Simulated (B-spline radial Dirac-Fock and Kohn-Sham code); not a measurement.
# Subshell photoionisation cross sections of Np against photon energy

System: the Np atom, [Rn] 5f4 6d1 7s2.

Model: a relativistic central-field model (Hartree-Slater potential of the initial state, Latter tail, multipole expansion of the photon field, Dirac-Fock thresholds). Program: a B-spline atomic structure program. Values are in kb; a dash marks an energy below the computed threshold. Values for outer subshells far above threshold carry numerical ripple of a few per cent.

```tsv
hν (eV)	1s	2p1/2	4s	4f5/2	6d5/2
21.22	–	–	–	–	2200
40.81	–	–	–	–	344
80	–	–	–	–	43.5
100	–	–	–	–	19.8
150	–	–	–	–	4.02
200	–	–	–	–	1.97
300	–	–	–	–	1.56
400	–	–	–	–	1.40
600	–	–	–	1660	1.10
800	–	–	–	1240	0.829
1000	–	–	–	812	0.628
1253.6	–	–	–	480	0.461
1486.9	–	–	–	309	0.353
2000	–	–	19.7	134	0.210
2984.4	–	–	11.8	38.3	0.0937
4000	–	–	7.73	14.3	0.0489
5414.7	–	–	4.74	4.85	0.0233
6000	–	–	4.00	3.32	0.0178
8047.8	–	–	2.46	1.09	0.00807
9251.7	–	–	1.93	0.627	0.00543
12000	–	–	1.19	0.220	0.00250
15000	–	–	0.775	0.0877	0.00125
17479.3	–	–	0.580	0.0460	0.000764
22162.9	–	8.92	0.366	0.0164	0.000348
30000	–	4.21	0.196	0.00435	0.000122
40000	–	1.99	0.106	0.00121	4.38e-05
59318.2	–	0.680	0.0448	0.000205	1.03e-05
80000	–	0.295	0.0227	5.27e-05	3.36e-06
100000	–	0.157	0.0135	1.93e-05	1.45e-06
150000	0.740	0.0495	0.00512	3.23e-06	3.16e-07
200000	0.358	0.0220	0.00255	9.37e-07	1.10e-07
```

At 200000 eV the multipoles beyond E1 give 24.4 % of 1s, 49.4 % of 2p1/2, 29.4 % of 4s, 87.1 % of 4f5/2, 73.3 % of 6d5/2.
